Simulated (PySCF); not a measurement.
Intended: H2AlClO2 (SMILES [OH][Al]([OH])[Cl]), singlet, at a GFN2-xTB geometry (such geometries of metal compounds can be far from the true shape), PySCF with WB97X/def2-SVP.

Here is a job for PySCF.
```python
from pyscf import gto, scf, dft

mol = gto.Mole()
mol.atom = '''
    Al    0.32565793    0.22524599    0.01060773
    Cl   -1.32360191   -0.95486171   -0.01857832
    O     0.25144957    1.60592707   -0.88416995
    H     0.64960744    2.40488938   -1.19746537
    O     1.68007790   -0.15332499    0.87440561
    H     2.16585219   -0.72125482    1.45351104
'''
mol.basis = 'def2-svp'
mol.verbose = 4
mol.build()

mf = dft.RKS(mol)
mf.xc = 'wb97x'
mf.omega = 0
mf.kernel()
```

Output, abridged:

```
PySCF version 2.14.0

[INPUT] verbose = 4
[INPUT] num. atoms = 6
[INPUT] num. electrons = 48
[INPUT] charge = 0
[INPUT] spin (= nelec alpha-beta = 2S) = 0
[INPUT] symmetry False subgroup None
[INPUT] Mole.unit = angstrom
[INPUT] Symbol           X                Y                Z      unit          X                Y                Z       unit  Magmom
[INPUT]  1 Al     0.325657930000   0.225245990000   0.010607730000 AA    0.615404297993   0.425653231757   0.020045704503 Bohr   0.0
[INPUT]  2 Cl    -1.323601910000  -0.954861710000  -0.018578320000 AA   -2.501245107851  -1.804427118734  -0.035107936655 Bohr   0.0
[INPUT]  3 O      0.251449570000   1.605927070000  -0.884169950000 AA    0.475170821440   3.034762338325  -1.670839053070 Bohr   0.0
[INPUT]  4 H      0.649607440000   2.404889380000  -1.197465370000 AA    1.227580150080   4.544582288075  -2.262881592951 Bohr   0.0
[INPUT]  5 O      1.680077900000  -0.153324990000   0.874405610000 AA    3.174887098934  -0.289742239152   1.652387124683 Bohr   0.0
[INPUT]  6 H      2.165852190000  -0.721254820000   1.453511040000 AA    4.092867465389  -1.362974075822   2.746737784632 Bohr   0.0

nuclear repulsion = 202.939370029682
number of shells = 34
number of NR pGTOs = 134
number of NR cGTOs = 74
basis = def2-svp
ecp = {}

******** <class 'pyscf.dft.rks.RKS'> ********
method = RKS
initial guess = minao
damping factor = 0
level_shift factor = 0
DIIS = <class 'pyscf.scf.diis.CDIIS'>
diis_start_cycle = 1
diis_space = 8
diis_damp = 0
SCF conv_tol = 1e-09
SCF conv_tol_grad = None
SCF max_cycles = 50
direct_scf = True
direct_scf_tol = 1e-13
XC library pyscf.dft.libxc version 7.1.2
    S. Lehtola, C. Steigemann, M. J. T. Oliveira, and M. A. L. Marques,  SoftwareX 7, 1–5 (2018)
XC functionals = wb97x
    J.-D. Chai and M. Head-Gordon,  J. Chem. Phys. 128, 084106 (2008)
radial grids:
    Treutler-Ahlrichs [JCP 102, 346 (1995); DOI:10.1063/1.469408] (M4) radial grids

becke partition: Becke, JCP 88, 2547 (1988); DOI:10.1063/1.454033
pruning grids: <function nwchem_prune>
grids dens level: 3
symmetrized grids: False
atomic radii adjust function: <function treutler_atomic_radii_adjust>
small_rho_cutoff = 0
Set gradient conv threshold to 3.16228e-05
Initial guess from minao.
tot grids = 85840
init E= -900.562604088226
  HOMO = -0.855373172511472  LUMO = -0.288440276057711  gap/eV = 15.42703
cycle= 1 E= -901.232334464301  delta_E= -0.67  |g|= 1.18  |ddm|= 3.24
  HOMO = -0.585242563715474  LUMO = 0.0472613368040671  gap/eV = 17.21131
cycle= 2 E= -901.481317083396  delta_E= -0.249  |g|= 0.428  |ddm|= 1.16
  HOMO = -0.68148928811035  LUMO = 0.0263041365366474  gap/eV = 19.26004
cycle= 3 E= -901.517078704417  delta_E= -0.0358  |g|= 0.044  |ddm|= 0.307
  HOMO = -0.691273424832235  LUMO = 0.0318556456485837  gap/eV = 19.67734
cycle= 4 E= -901.51777242684  delta_E= -0.000694  |g|= 0.00854  |ddm|= 0.0632
  HOMO = -0.688443722487801  LUMO = 0.0318736154710915  gap/eV = 19.60083
cycle= 5 E= -901.517804079931  delta_E= -3.17e-05  |g|= 0.00226  |ddm|= 0.0121
  HOMO = -0.688844178213752  LUMO = 0.0318935480691223  gap/eV = 19.61227
cycle= 6 E= -901.517806848719  delta_E= -2.77e-06  |g|= 0.000506  |ddm|= 0.00357
  HOMO = -0.688937389726054  LUMO = 0.0317913026117269  gap/eV = 19.61203
cycle= 7 E= -901.517807010797  delta_E= -1.62e-07  |g|= 0.000127  |ddm|= 0.00105
  HOMO = -0.688944476689042  LUMO = 0.0317981549602537  gap/eV = 19.61241
cycle= 8 E= -901.517807020622  delta_E= -9.83e-09  |g|= 2.92e-05  |ddm|= 0.000265
  HOMO = -0.688947269303107  LUMO = 0.0317995672756171  gap/eV = 19.61252
cycle= 9 E= -901.517807021083  delta_E= -4.61e-10  |g|= 8.5e-06  |ddm|= 5.67e-05
  HOMO = -0.68894749976091  LUMO = 0.0317999607433577  gap/eV = 19.61254
Extra cycle  E= -901.517807021107  delta_E= -2.46e-11  |g|= 3.54e-06  |ddm|= 1.04e-05
converged SCF energy = -901.517807021107
```

Diagnose this run.

mf.omega = 0 was set on a range-separated functional. The run ends without an error, but with the wrong result: -901.51781 Eh against -854.07364 Eh for the correct input (-47.44 Eh). Mend: drop the line.
```diff
 mf.xc = 'wb97x'
-mf.omega = 0
 mf.kernel()
```
